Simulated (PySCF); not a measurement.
## Atomic charges against the basis set

Species: C4H14AsB.
SMILES with atom numbers: `[CH3:1][C:2]([CH3:3])([CH3:4])[BH2-:5][AsH3+:6]` (hydrogens: H7, H8, H9 on C1; H10, H11, H12 on C3; H13, H14, H15 on C4; H16, H17 on B5; H18, H19, H20 on As6)

PBE0 throughout (PySCF), one geometry, spherical d and f functions. Isolated species at its PBE0-D3(BJ)/def2-SVP geometry, gas phase. The calculation is non-relativistic, for arsenic too. Atoms taken as equivalent share a column and are averaged.

Mulliken charges (e):

| basis | functions | C1/C3/C4 | C2 | B5 | As6 | H7 (×9) | H16/H17 | H18/H19/H20 |
| --- | --- | --- | --- | --- | --- | --- | --- | --- |
| STO-3G | 57 | -0.226 | -0.051 | -0.038 | +0.427 | +0.061 | -0.090 | -0.010 |
| pcSseg-0 | 98 | -0.522 | -0.723 | -0.078 | -0.021 | +0.212 | +0.092 | +0.101 |
| 6-31G | 100 | -0.472 | -0.085 | -0.067 | +0.333 | +0.148 | -0.040 | -0.005 |
| 6-31G* | 130 | -0.520 | -0.002 | -0.046 | +0.016 | +0.158 | -0.042 | +0.084 |
| cc-pVDZ | 167 | -0.001 | -0.308 | -0.135 | +0.211 | +0.023 | -0.047 | +0.040 |
| def2-SVP | 172 | +0.005 | -0.349 | -0.096 | +0.222 | +0.023 | -0.041 | +0.027 |
| aug-cc-pVDZ | 277 | +1.139 | -1.963 | -2.005 | -0.761 | -0.158 | +0.895 | +0.314 |
| def2-TZVP | 287 | -0.356 | -0.017 | -0.309 | +0.084 | +0.112 | +0.011 | +0.092 |

IAO charges (e):

```
      basis  functions  C1/C3/C4      C2      B5     As6  H7 (×9)  H16/H17  H18/H19/H20
     STO-3G         57    -0.379  -0.098  -0.402  +0.733   +0.118   -0.020       -0.039
   pcSseg-0         98    -0.398  -0.071  -0.397  +0.456   +0.126   +0.004       +0.021
      6-31G        100    -0.416  -0.037  -0.395  +0.514   +0.129   +0.002       +0.001
     6-31G*        130    -0.394  -0.045  -0.385  +0.538   +0.122   -0.004       -0.006
    cc-pVDZ        167    -0.395  -0.042  -0.403  +0.559   +0.122    0.000       -0.010
   def2-SVP        172    -0.384  -0.049  -0.397  +0.570   +0.119   -0.003       -0.013
aug-cc-pVDZ        277    -0.406  -0.045  -0.404  +0.556   +0.126    0.000       -0.008
  def2-TZVP        287    -0.407  -0.048  -0.407  +0.570   +0.127   +0.001       -0.012
```

Hirshfeld charges (e):

```
      basis  functions  C1/C3/C4      C2      B5     As6  H7 (×9)  H16/H17  H18/H19/H20
     STO-3G         57    -0.049  -0.025  -0.058  +0.391   +0.003   -0.112       +0.012
   pcSseg-0         98    -0.109  -0.022  -0.075  +0.385   +0.023   -0.093       +0.006
      6-31G        100    -0.104  -0.024  -0.070  +0.343   +0.025   -0.084       +0.001
     6-31G*        130    -0.104  -0.029  -0.068  +0.312   +0.026   -0.081       +0.009
    cc-pVDZ        167    -0.112  -0.037  -0.072  +0.352   +0.028   -0.085       +0.004
   def2-SVP        172    -0.116  -0.038  -0.076  +0.358   +0.029   -0.085       +0.004
aug-cc-pVDZ        277    -0.127  -0.057  -0.068  +0.347   +0.033   -0.078       +0.006
  def2-TZVP        287    -0.123  -0.053  -0.070  +0.348   +0.032   -0.080       +0.006
```

Some averages cover members that differ in this geometry, most widely: H7 (×9), Mulliken in aug-cc-pVDZ -0.240 to -0.086; C1/C3/C4, Mulliken in aug-cc-pVDZ +1.074 to +1.173; H18/H19/H20, Mulliken in aug-cc-pVDZ +0.259 to +0.342; H7 (×9), Mulliken in def2-TZVP +0.089 to +0.129 e.

**Question.** Which scheme is steadiest as the basis changes?

**Answer.** Largest range over the bases for any column: Hirshfeld 0.08 e, IAO 0.28 e, Mulliken 1.97 e. Hirshfeld charges move least and Mulliken charges most, counted in e. Without the minimal STO-3G basis the ranges are Hirshfeld 0.07, IAO 0.11, Mulliken 1.96 e.

**Question.** How much do the charges still move between the two largest bases, aug-cc-pVDZ and def2-TZVP?

**Answer.** At most, over all atoms: Mulliken 1.947 e, IAO 0.014 e, Hirshfeld 0.004 e.

**Question.** What do the same runs give for the total energy, the frontier levels and the dipole moment?

**Answer.** 
```tsv
basis	energy (Eh)	HOMO (eV)	LUMO (eV)	μ (D)
STO-3G	-2393.6774	-5.30	5.04	5.36
pcSseg-0	-2418.0712	-7.54	0.27	3.97
6-31G	-2420.6178	-7.23	0.56	3.67
6-31G*	-2420.7394	-7.26	0.56	3.55
cc-pVDZ	-2421.0146	-7.36	0.29	3.55
def2-SVP	-2420.6323	-7.41	0.27	3.61
aug-cc-pVDZ	-2421.0269	-7.46	-0.61	3.48
def2-TZVP	-2421.1021	-7.47	0.11	3.48
```

The dipole is fixed by the density alone, so its range of 1.88 D shows that the density itself changes with the basis, not only its division among atoms.

Timing: 8 timed runs behind this (inputs of 20 atoms) took 7.6 to 66 s of wall time each (median 23 s), on one thread (processor not recorded). Among them: PBE0/STO-3G NMR shielding, 7.6 s; PBE0/pcSseg-0 NMR shielding, 11 s; PBE0/6-31G* NMR shielding, 20 s; PBE0/def2-SVP NMR shielding, 27 s; PBE0/aug-cc-pVDZ NMR shielding, 51 s; PBE0/def2-TZVP NMR shielding, 66 s. The times give a sense of scale, and aren't a controlled comparison.
